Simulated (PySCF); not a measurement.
Excitations are Tamm–Dancoff values on a coarser integration grid. The basis has no diffuse functions, so Rydberg states are missing or too high.

Cartesian coordinates (Å):
SMILES: c1c2ccccc2cc(Cl)c1
```xyz
18

Cl     4.0232    -1.1175     0.3274
C      2.4350    -0.4351     0.2125
C      2.2954     0.9706     0.2827
C      1.0443     1.5296     0.1935
C     -0.1118     0.7237     0.0322
C     -1.4133     1.2777    -0.0622
C     -2.5131     0.4671    -0.2183
C     -2.3586    -0.9368    -0.2869
C     -1.1095    -1.5047    -0.1984
C      0.0443    -0.6950    -0.0371
C      1.3432    -1.2548     0.0567
H      3.1854     1.5894     0.4068
H      0.9286     2.6152     0.2469
H     -1.5279     2.3635    -0.0087
H     -3.5112     0.9056    -0.2899
H     -3.2391    -1.5716    -0.4110
H     -0.9886    -2.5897    -0.2513
H      1.4738    -2.3373     0.0049
```
Charge 0, multiplicity 1.

Predict the S1–T1 gap (TDA), S1 excitation (TDA), dipole moment, HOMO–LUMO gap, LUMO, brightest of the four lowest singlets (TDA), total energy and S1 oscillator strength from B3LYP-D3(BJ)/def2-TZVP // PBE0-D4/def2-SVP run with PySCF.


```
Quantity                                            Value
-------------------------------------------  ------------
S1–T1 gap (TDA)                                   1.33 eV
S1 excitation (TDA)                               4.31 eV
dipole moment                                      1.79 D
HOMO–LUMO gap                                     4.66 eV
LUMO                                             -1.61 eV
brightest of the four lowest singlets (TDA)       5.95 eV
total energy                                 -845.6988 Ha
S1 oscillator strength                              0.015
```
